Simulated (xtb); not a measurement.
xtb input (GFN2-xTB):

```bash
xtb mol.xyz --gfn 2 --ohess tight --chrg 0 --uhf 1
```
mol.xyz:
```
22

C      1.63117794    -1.03854288    -0.80614077
C      0.84236001    -0.42721818     0.42089589
C      1.70090517     0.67877394     0.96833115
C     -0.58384366    -0.02069222     0.09383406
C     -1.40815667    -1.27939863    -0.47015393
C     -0.66559501     1.10532842    -1.03496247
C     -1.31038119     0.45367999     1.37194678
H      1.14142260    -1.90601147    -1.18178507
H      1.76501989    -0.33952180    -1.60000587
H      2.59242647    -1.35126842    -0.54542764
H      1.29466565     1.05871941     1.92711481
H      1.84529317     1.50732048     0.28157820
H      2.70346254     0.33294117     1.19108910
H     -2.47227252    -0.98871941    -0.53234630
H     -1.07251843    -1.56225651    -1.39647930
H     -1.32180644    -2.10122628     0.26262840
H     -0.22208669     0.76747475    -1.92293207
H     -1.69911717     1.37757966    -1.18729359
H     -0.21127953     2.00614794    -0.67025295
H     -2.40979014     0.68504108     1.14701149
H     -0.91198862     1.39044585     1.69986832
H     -1.21483271    -0.28172547     2.18587378
```

Output:

```
           -------------------------------------------------
          |                Calculation Setup                |
           -------------------------------------------------

           -------------------------------------------------
          |                 G F N 2 - x T B                 |
           -------------------------------------------------

        Reference                      10.1021/acs.jctc.8b01176
      * Hamiltonian:
        H0-scaling (s, p, d)           1.850000    2.230000    2.230000
        zeta-weighting                 0.500000
      * Dispersion:
        s8                             2.700000
        a1                             0.520000
        a2                             5.000000
        s9                             5.000000
      * Repulsion:
        kExp                           1.500000    1.000000
        rExp                           1.000000
      * Coulomb:
        alpha                          2.000000
        third order                    shell-resolved
        anisotropic                    true
        a3                             3.000000
        a5                             4.000000
        cn-shift                       1.200000
        cn-exp                         4.000000
        max-rad                        5.000000

          ...................................................
          :                      SETUP                      :
          :.................................................:
          :  # basis functions                  43          :
          :  # atomic orbitals                  43          :
          :  # shells                           29          :
          :  # electrons                        43          :
          :  max. iterations                   250          :
          :  Hamiltonian                  GFN2-xTB          :
          :  restarted?                      false          :
          :  GBSA solvation                  false          :
          :  PC potential                    false          :
          :  electronic temp.          300.0000000     K    :
          :  accuracy                    1.0000000          :
          :  -> integral cutoff          0.2500000E+02      :
          :  -> integral neglect         0.1000000E-07      :
          :  -> SCF convergence          0.1000000E-05 Eh   :
          :  -> wf. convergence          0.1000000E-03 e    :
          :  Broyden damping             0.4000000          :
          :  net charge                          0          :
          :  unpaired electrons                  1          :
          ...................................................

 iter      E             dE          RMSdq      gap      omega  full diag
   1    -22.8564231 -0.228564E+02  0.231E+00    8.86       0.0  T
   2    -22.8937729 -0.373498E-01  0.117E+00    8.91       1.0  T
   3    -22.8946609 -0.887978E-03  0.555E-01    9.03       1.0  T
   4    -22.8946959 -0.350724E-04  0.172E-01    9.00       1.0  T
   5    -22.8950011 -0.305167E-03  0.591E-02    9.03       1.0  T
   6    -22.8950016 -0.524882E-06  0.125E-02    9.02       1.7  T
[...]
eigval :     1477.67  1483.62  1489.92  1494.60  1498.77  1504.24
eigval :     1508.84  1514.35  1522.00  2901.32  2901.76  2942.10
eigval :     2944.91  3018.22  3021.85  3026.37  3028.80  3029.56
eigval :     3033.58  3033.93  3036.62  3039.33  3051.08  3051.60
 reduced masses (amu)
   1:  9.82   2:  9.34   3:  9.69   4:  9.35   5:  9.88   6:  9.37   7:  8.14   8:  3.53
   9:  1.49  10:  6.05  11:  1.65  12:  1.55  13:  1.89  14:  7.64  15:  8.16  16:  8.21
  17:  8.01  18:  8.93  19:  7.71  20:  8.66  21:  9.54  22:  8.37  23:  6.13  24:  4.96
  25:  2.83  26:  3.34  27:  5.02  28:  3.62  29:  4.08  30:  4.32  31:  4.05  32:  7.14
  33:  8.47  34:  9.46  35: 10.35  36: 10.14  37:  3.01  38:  3.12  39:  3.05  40:  2.82
  41:  2.88  42:  1.61  43:  1.66  44:  1.80  45:  1.58  46:  1.64  47:  1.57  48:  1.60
  49:  1.61  50:  1.60  51:  1.59  52:  1.87  53:  1.90  54:  1.52  55:  1.52  56:  1.84
  57:  1.88  58:  1.68  59:  1.88  60:  1.84  61:  1.67  62:  1.83  63:  1.62  64:  1.37
  65:  1.60  66:  1.56
 IR intensities (km·mol⁻¹)
   1:  0.00   2:  0.00   3:  0.00   4:  0.00   5:  0.00   6:  0.00   7:  0.00   8:  2.96
   9:  0.01  10:  1.53  11:  0.01  12:  0.00  13:  0.14  14:  0.04  15:  0.14  16:  2.15
  17:  0.48  18:  1.76  19:  0.42  20:  0.03  21:  0.22  22:  1.24  23:  0.81  24:  0.68
  25:  0.00  26:  0.01  27:  0.59  28:  3.03  29:  2.34  30:  2.07  31:  0.01  32: 33.75
  33: 26.39  34: 23.28  35: 16.53  36:  1.13  37:  1.61  38:  1.33  39:  3.07  40:  1.17
  41:  0.74  42:  0.04  43:  5.20  44:  0.51  45:  1.50  46:  0.69  47:  2.27  48:  2.51
Molecule has the following symmetry elements: (sigma)
It seems to be the Cs point group
  49:  0.22  50:  3.82  51:  1.78  52: 16.76  53: 52.59  54: 59.44  55: 13.45  56:  5.77
  57:  1.99  58:  2.00  59: 92.75  60:  6.78  61:110.71  62: 17.53  63: 49.91  64: 58.34
  65:  9.41  66: 80.77
 Raman intensities (Ä⁴*amu⁻¹)
   1:  0.00   2:  0.00   3:  0.00   4:  0.00   5:  0.00   6:  0.00   7:  0.00   8:  0.00
   9:  0.00  10:  0.00  11:  0.00  12:  0.00  13:  0.00  14:  0.00  15:  0.00  16:  0.00
  17:  0.00  18:  0.00  19:  0.00  20:  0.00  21:  0.00  22:  0.00  23:  0.00  24:  0.00
  25:  0.00  26:  0.00  27:  0.00  28:  0.00  29:  0.00  30:  0.00  31:  0.00  32:  0.00
  33:  0.00  34:  0.00  35:  0.00  36:  0.00  37:  0.00  38:  0.00  39:  0.00  40:  0.00
  41:  0.00  42:  0.00  43:  0.00  44:  0.00  45:  0.00  46:  0.00  47:  0.00  48:  0.00
  49:  0.00  50:  0.00  51:  0.00  52:  0.00  53:  0.00  54:  0.00  55:  0.00  56:  0.00
  57:  0.00  58:  0.00  59:  0.00  60:  0.00  61:  0.00  62:  0.00  63:  0.00  64:  0.00
  65:  0.00  66:  0.00
 output can be read by thermo (or use thermo option).
 writing <g98.out> molden fake output.
 recommended (thermochemical) frequency scaling factor: 1.0
           -------------------------------------------------
          |             Thermodynamic Functions             |
           -------------------------------------------------

cs  symmetry found (for desy threshold:  0.10E+00) used in thermo

          ...................................................
          :                      SETUP                      :
          :.................................................:
          :  # frequencies                          60      :
          :  # imaginary freq.                       0      :
          :  linear?                             false      :
          :  only rotor calc.                    false      :
          :  symmetry                               cs      :
          :  rotational number                       1      :
          :  scaling factor                  1.0000000      :
          :  rotor cutoff                   50.0000000 cm⁻¹ :
          :  imag. cutoff                  -20.0000000 cm⁻¹ :
          :.................................................:

    mode    ω/cm⁻¹     T·S(HO)/kcal·mol⁻¹    T·S(FR)/kcal·mol⁻¹   T·S(vib)
   ------------------------------------------------------------------------
       1     30.07    -1.73666 ( 11.57%)    -1.20645 ( 88.43%)    -1.26779
       2    107.68    -0.98697 ( 95.56%)    -0.82909 (  4.44%)    -0.97996
       3    130.50    -0.87614 ( 97.89%)    -0.77217 (  2.11%)    -0.87395
       4    183.26    -0.68424 ( 99.45%)    -0.67165 (  0.55%)    -0.68417
       5    191.37    -0.66025 ( 99.54%)    -0.65882 (  0.46%)    -0.66024
       6    250.91    -0.51406 ( 99.84%)    -0.57860 (  0.16%)    -0.51416
       7    269.57    -0.47673 ( 99.88%)    -0.55736 (  0.12%)    -0.47682
       8    277.20    -0.46240 ( 99.89%)    -0.54909 (  0.11%)    -0.46249
   ------------------------------------------------------------------------

   temp. (K)  partition function   enthalpy   heat capacity  entropy
                                   cal/mol     cal/K/mol   cal/K/mol   J/K/mol
 298.15  VIB   909.                 4635.052     29.706     27.482
         ROT  0.250E+06              888.752      2.981     27.677
         INT  0.227E+09             5523.804     32.687     55.160
         TR   0.956E+27             1481.254      4.968     39.676
         TOT                        7005.0582    37.6551    94.8354   396.7915

       T/K    H(0)-H(T)+PV         H(T)/Eh          T*S/Eh         G(T)/Eh
   ------------------------------------------------------------------------
    298.15    0.111633E-01    0.210639E+00    0.450594E-01    0.165579E+00
   ------------------------------------------------------------------------

         :::::::::::::::::::::::::::::::::::::::::::::::::::::
         ::                  THERMODYNAMIC                  ::
         :::::::::::::::::::::::::::::::::::::::::::::::::::::
         :: total free energy         -22.409909377182 Eh   ::
         ::.................................................::
Note: The following floating-point exceptions are signalling: IEEE_UNDERFLOW_FLAG IEEE_DENORMAL
normal termination of xtb
         :: total energy              -22.575488703848 Eh   ::
         :: zero point energy           0.199475431041 Eh   ::
         :: G(RRHO) w/o ZPVE           -0.033896104375 Eh   ::
         :: G(RRHO) contrib.            0.165579326666 Eh   ::
         :::::::::::::::::::::::::::::::::::::::::::::::::::::

optimized geometry written to: xtbopt.xyz

           -------------------------------------------------
          | TOTAL ENERGY              -22.575488703848 Eh   |
          | TOTAL ENTHALPY            -22.364850002003 Eh   |
          | TOTAL FREE ENERGY         -22.409909377182 Eh   |
          | GRADIENT NORM               0.000224151096 Eh/α |
          | HOMO-LUMO GAP               9.660722370999 eV   |
           -------------------------------------------------

------------------------------------------------------------------------
------------------------------------------------------------------------
 total:
 SCF:
 ANC optimizer:
 analytical hessian:
```
